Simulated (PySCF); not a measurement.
CBrF2, charge +1, singlet, geometry from GFN2-xTB (a state made from the parent by changing its charge); CASSCF(10,8)/STO-3G (PySCF).

The PySCF input:
```python
from pyscf import gto, scf, mcscf
import numpy

mol = gto.Mole()
mol.atom = '''
    F    -1.574804   -0.984391    0.069684
    C    -0.849563    0.042296    0.006770
    F    -1.470768    1.131965   -0.096877
    Br    0.928787   -0.045198    0.005832
'''
mol.basis = 'sto-3g'
mol.charge = 1
mol.spin = 0
mol.verbose = 4
mol.build()

mf = scf.RHF(mol)
mf.kernel()
mc = mcscf.CASSCF(mf, 8, 10)
mc.fix_spin_(ss=0.0)
mc.kernel()
occ = numpy.linalg.eigvalsh(mc.fcisolver.make_rdm1(mc.ci, mc.ncas, mc.nelecas))[::-1]
ss = mc.fcisolver.spin_square(mc.ci, mc.ncas, mc.nelecas)[0]
print('natural occupations', occ.round(4), ' <S^2>', round(ss, 4))
```

The log (banner, timings and long lists left out):

```
PySCF version 2.14.0

[INPUT] verbose = 4
[INPUT] num. atoms = 4
[INPUT] num. electrons = 58
[INPUT] charge = 1
[INPUT] spin (= nelec alpha-beta = 2S) = 0
[INPUT] symmetry False subgroup None
[INPUT] Mole.unit = angstrom
[INPUT] Symbol           X                Y                Z      unit          X                Y                Z       unit  Magmom
[INPUT]  1 F     -1.574804000000  -0.984391000000   0.069684000000 AA   -2.975948259870  -1.860229389487   0.131683675264 Bohr   0.0
[INPUT]  2 C     -0.849563000000   0.042296000000   0.006770000000 AA   -1.605441395564   0.079927856165   0.012793445863 Bohr   0.0
[INPUT]  3 F     -1.470768000000   1.131965000000  -0.096877000000 AA   -2.779348712774   2.139103832593  -0.183070997769 Bohr   0.0
[INPUT]  4 Br     0.928787000000  -0.045198000000   0.005832000000 AA    1.755153058056  -0.085411841378   0.011020882758 Bohr   0.0

nuclear repulsion = 252.631182949578
number of shells = 17
number of NR pGTOs = 99
number of NR cGTOs = 33
basis = sto-3g
ecp = {}

******** <class 'pyscf.scf.hf.RHF'> ********
method = RHF
initial guess = minao
damping factor = 0
level_shift factor = 0
DIIS = <class 'pyscf.scf.diis.CDIIS'>
diis_start_cycle = 1
diis_space = 8
diis_damp = 0
SCF conv_tol = 1e-09
SCF conv_tol_grad = None
SCF max_cycles = 50
direct_scf = True
direct_scf_tol = 1e-13
Set gradient conv threshold to 3.16228e-05
Initial guess from minao.
init E= -2775.20814264961
  HOMO = -0.625597848006589  LUMO = -0.030617814661282  gap/eV = 16.19023
cycle= 1 E= -2777.58537836789  delta_E= -2.38  |g|= 0.86  |ddm|=  2.8
  HOMO = -0.611503306277644  LUMO = -0.325818178150943  gap/eV = 7.77389
cycle= 2 E= -2777.80839806557  delta_E= -0.223  |g|= 0.427  |ddm|= 1.91
  HOMO = -0.659037472806611  LUMO = -0.167837772848199  gap/eV = 13.36622
cycle= 3 E= -2777.86789536557  delta_E= -0.0595  |g|= 0.0373  |ddm|= 0.616
  HOMO = -0.658677252394125  LUMO = -0.154309289938421  gap/eV = 13.72455
cycle= 4 E= -2777.8689248511  delta_E= -0.00103  |g|= 0.00913  |ddm|= 0.104
  HOMO = -0.659745454820514  LUMO = -0.154990389485866  gap/eV = 13.73508
cycle= 5 E= -2777.86902207989  delta_E= -9.72e-05  |g|= 0.00409  |ddm|= 0.0308
  HOMO = -0.658299471860296  LUMO = -0.155370524613133  gap/eV = 13.68539
cycle= 6 E= -2777.86904506512  delta_E= -2.3e-05  |g|= 0.000912  |ddm|= 0.0203
  HOMO = -0.658492445179063  LUMO = -0.154916402544782  gap/eV = 13.70300
cycle= 7 E= -2777.86904617563  delta_E= -1.11e-06  |g|= 0.000237  |ddm|= 0.00439
  HOMO = -0.658431971524429  LUMO = -0.154981723010998  gap/eV = 13.69958
cycle= 8 E= -2777.86904624262  delta_E= -6.7e-08  |g|= 5.32e-05  |ddm|= 0.00116
  HOMO = -0.658434490960395  LUMO = -0.154974384176839  gap/eV = 13.69985
cycle= 9 E= -2777.86904624501  delta_E= -2.4e-09  |g|= 6.57e-06  |ddm|= 0.000169
  HOMO = -0.658434168333591  LUMO = -0.154974565791043  gap/eV = 13.69983
cycle= 10 E= -2777.86904624505  delta_E= -3.5e-11  |g|= 7.35e-07  |ddm|= 2.23e-05
  HOMO = -0.658434038182669  LUMO = -0.15497461096926  gap/eV = 13.69983
Extra cycle  E= -2777.86904624505  delta_E= -5.91e-12  |g|= 2.58e-07  |ddm|= 1.52e-06
converged SCF energy = -2777.86904624505

******** <class 'pyscf.mcscf.mc1step.CASSCF'> ********
CAS (5e+5e, 8o), ncore = 24, nvir = 1
max_cycle_macro = 50
max_cycle_micro = 4
conv_tol = 1e-07
conv_tol_grad = None
orbital rotation max_stepsize = 0.02
orbital rotation threshold for CI restart = 0.01
augmented hessian ah_max_cycle = 30
augmented hessian ah_conv_tol = 1e-12
augmented hessian ah_linear dependence = 1e-14
augmented hessian ah_level shift = 1e-08
augmented hessian ah_start_tol = 2.5
augmented hessian ah_start_cycle = 3
augmented hessian ah_grad_trust_region = 3
kf_trust_region = 3
kf_interval = 4
ci_response_space = 4
ci_grad_trust_region = 3
with_dep4 0
natorb = False
canonicalization = True
sorting_mo_energy = False
ao2mo_level = 2
internal_rotation = False
******** <class 'pyscf.fci.addons.SpinPenaltyFCISolver'> ********
max. cycles = 50
conv_tol = 1e-08
davidson only = True
linear dependence = 1e-12
level shift = 0.001
max iter space = 12
nroots = 1
pspace_size = 400
spin = None
CASCI E = -2777.90958040822  S^2 = 0.0000000
Set conv_tol_grad to 0.000316228
macro iter   1 ( 21 JK    4 micro), CASSCF E = -2777.92327693005  dE = -1.36965218e-02  S^2 = 0.0000000
               |grad[o]|=0.0516  |grad[c]|=0.0588  |ddm|=0.0154  |maxRot[o]|=0.314
macro iter   2 ( 21 JK    4 micro), CASSCF E = -2777.93032822854  dE = -7.05129849e-03  S^2 = 0.0000000
               |grad[o]|=0.0321  |grad[c]|=0.0453  |ddm|=0.0117  |maxRot[o]|=0.289
macro iter   3 ( 21 JK    4 micro), CASSCF E = -2777.93639178038  dE = -6.06355184e-03  S^2 = 0.0000000
               |grad[o]|=0.0193  |grad[c]|=0.113  |ddm|=0.0648  |maxRot[o]|= 0.26
macro iter   4 ( 21 JK    4 micro), CASSCF E = -2777.94335448132  dE = -6.96270094e-03  S^2 = 0.0000000
               |grad[o]|=0.0161  |grad[c]|=0.108  |ddm|=0.0625  |maxRot[o]|=0.254
macro iter   5 ( 21 JK    4 micro), CASSCF E = -2777.94546534586  dE = -2.11086454e-03  S^2 = 0.0000000
               |grad[o]|=0.0174  |grad[c]|=0.0469  |ddm|=0.0155  |maxRot[o]|=0.122
macro iter   6 ( 21 JK    4 micro), CASSCF E = -2777.94741436000  dE = -1.94901414e-03  S^2 = 0.0000000
               |grad[o]|=0.0163  |grad[c]|=0.0324  |ddm|=0.0154  |maxRot[o]|=0.093
macro iter   7 ( 21 JK    4 micro), CASSCF E = -2777.94965373315  dE = -2.23937315e-03  S^2 = 0.0000000
               |grad[o]|=0.0153  |grad[c]|=0.0245  |ddm|=0.0138  |maxRot[o]|=0.109
macro iter   8 ( 21 JK    4 micro), CASSCF E = -2777.95176705043  dE = -2.11331728e-03  S^2 = 0.0000000
               |grad[o]|=0.0132  |grad[c]|=0.0426  |ddm|=0.0109  |maxRot[o]|=0.163
macro iter   9 ( 17 JK    4 micro), CASSCF E = -2777.95211952864  dE = -3.52478210e-04  S^2 = 0.0000000
               |grad[o]|=0.0108  |grad[c]|=0.0222  |ddm|=0.00771  |maxRot[o]|=0.0898
macro iter  10 ( 17 JK    4 micro), CASSCF E = -2777.95297539673  dE = -8.55868094e-04  S^2 = 0.0000000
               |grad[o]|=0.00948  |grad[c]|=0.0284  |ddm|=0.0115  |maxRot[o]|=0.112
macro iter  11 (  7 JK    2 micro), CASSCF E = -2777.95409992320  dE = -1.12452646e-03  S^2 = 0.0000000
               |grad[o]|=0.00813  |grad[c]|=0.0136  |ddm|=0.00722  |maxRot[o]|=0.0698
macro iter  12 (  7 JK    2 micro), CASSCF E = -2777.95493504153  dE = -8.35118329e-04  S^2 = 0.0000000
               |grad[o]|=0.00616  |grad[c]|=0.00844  |ddm|=0.00808  |maxRot[o]|=0.0698
macro iter  13 (  7 JK    2 micro), CASSCF E = -2777.95556698674  dE = -6.31945212e-04  S^2 = 0.0000000
               |grad[o]|=0.00478  |grad[c]|=0.00805  |ddm|=0.00959  |maxRot[o]|=0.0698
macro iter  14 (  7 JK    2 micro), CASSCF E = -2777.95605358128  dE = -4.86594543e-04  S^2 = 0.0000000
               |grad[o]|=0.00381  |grad[c]|=0.0076  |ddm|=0.0108  |maxRot[o]|=0.0698
macro iter  15 (  7 JK    2 micro), CASSCF E = -2777.95643992894  dE = -3.86347656e-04  S^2 = 0.0000000
               |grad[o]|=0.00317  |grad[c]|=0.00655  |ddm|=0.0117  |maxRot[o]|=0.0699
macro iter  16 (  7 JK    2 micro), CASSCF E = -2777.95675850567  dE = -3.18576737e-04  S^2 = 0.0000000
               |grad[o]|=0.0028  |grad[c]|=0.0051  |ddm|=0.0121  |maxRot[o]|=0.0699
macro iter  17 (  7 JK    2 micro), CASSCF E = -2777.95703161105  dE = -2.73105374e-04  S^2 = 0.0000000
               |grad[o]|=0.00257  |grad[c]|=0.00348  |ddm|=0.0123  |maxRot[o]|=0.0699
macro iter  18 (  7 JK    2 micro), CASSCF E = -2777.95726628078  dE = -2.34669737e-04  S^2 = 0.0000000
               |grad[o]|=0.00227  |grad[c]|=0.0035  |ddm|=0.0118  |maxRot[o]|=0.0698
macro iter  19 (  6 JK    2 micro), CASSCF E = -2777.95739732003  dE = -1.31039243e-04  S^2 = 0.0000000
               |grad[o]|=0.0017  |grad[c]|=0.0042  |ddm|=0.00623  |maxRot[o]|=0.0488
macro iter  20 ( 15 JK    4 micro), CASSCF E = -2777.95705642806  dE =  3.40891969e-04  S^2 = 0.0000000
               |grad[o]|=0.00104  |grad[c]|=0.0176  |ddm|=0.0119  |maxRot[o]|= 0.12
macro iter  21 ( 21 JK    4 micro), CASSCF E = -2777.95708231074  dE = -2.58826803e-05  S^2 = 0.0000000
               |grad[o]|=0.00207  |grad[c]|=0.00222  |ddm|=0.00111  |maxRot[o]|=0.00535
macro iter  22 (  7 JK    2 micro), CASSCF E = -2777.95722176236  dE = -1.39451624e-04  S^2 = 0.0000000
               |grad[o]|=0.00159  |grad[c]|=0.00101  |ddm|=0.0031  |maxRot[o]|=0.0383
macro iter  23 (  7 JK    2 micro), CASSCF E = -2777.95736238545  dE = -1.40623085e-04  S^2 = 0.0000000
               |grad[o]|=0.00116  |grad[c]|=0.0019  |ddm|=0.00476  |maxRot[o]|=0.0517
macro iter  24 (  6 JK    2 micro), CASSCF E = -2777.95743833893  dE = -7.59534787e-05  S^2 = 0.0000000
               |grad[o]|=0.000825  |grad[c]|=0.00239  |ddm|=0.0036  |maxRot[o]|=0.043
macro iter  25 (  5 JK    2 micro), CASSCF E = -2777.95746266120  dE = -2.43222771e-05  S^2 = 0.0000000
               |grad[o]|=0.000589  |grad[c]|=0.00123  |ddm|=0.00133  |maxRot[o]|=0.0232
macro iter  26 ( 18 JK    4 micro), CASSCF E = -2777.95742874273  dE =  3.39184703e-05  S^2 = 0.0000000
               |grad[o]|=0.000358  |grad[c]|=0.0018  |ddm|=0.000422  |maxRot[o]|=0.031
macro iter  27 ( 17 JK    4 micro), CASSCF E = -2777.95745618611  dE = -2.74433805e-05  S^2 = 0.0000000
               |grad[o]|=0.000634  |grad[c]|=0.00205  |ddm|=0.000617  |maxRot[o]|=0.0202
macro iter  28 (  5 JK    2 micro), CASSCF E = -2777.95746811310  dE = -1.19269844e-05  S^2 = 0.0000000
               |grad[o]|=0.000322  |grad[c]|=0.000701  |ddm|=0.000705  |maxRot[o]|=0.0161
macro iter  29 ( 16 JK    4 micro), CASSCF E = -2777.95747134708  dE = -3.23398581e-06  S^2 = 0.0000000
               |grad[o]|=0.000193  |grad[c]|=0.000614  |ddm|=0.000137  |maxRot[o]|=0.00821
macro iter  30 (  5 JK    1 micro), CASSCF E = -2777.95747286440  dE = -1.51731592e-06  S^2 = 0.0000000
               |grad[o]|=0.000102  |grad[c]|=0.000732  |ddm|=0.000161  |maxRot[o]|=0.00781
macro iter  31 (  5 JK    1 micro), CASSCF E = -2777.95747313826  dE = -2.73859769e-07  S^2 = 0.0000000
               |grad[o]|=5.25e-05  |grad[c]|=0.00034  |ddm|=8.06e-05  |maxRot[o]|=0.00288
macro iter  32 (  4 JK    1 micro), CASSCF E = -2777.95747319715  dE = -5.88906914e-08  S^2 = 0.0000000
               |grad[o]|=2.86e-05  |grad[c]|=0.00016  |ddm|=3.87e-05  |maxRot[o]|=0.00134
1-step CASSCF converged in  32 macro (395 JK  91 micro) steps
CASSCF canonicalization
Density matrix diagonal elements [1.98569604 1.96488006 1.96407765 1.96655889 1.98271246 0.06842046
 0.04104139 0.02661305]
CASSCF energy = -2777.95747319715
CASCI E = -2777.95747319715  E(CI) = -29.6042867280444  S^2 = 0.0000000
natural occupations [1.9956 1.9755 1.9714 1.9682 1.9629 0.0603 0.0409 0.0253]  <S^2> 0.0
```
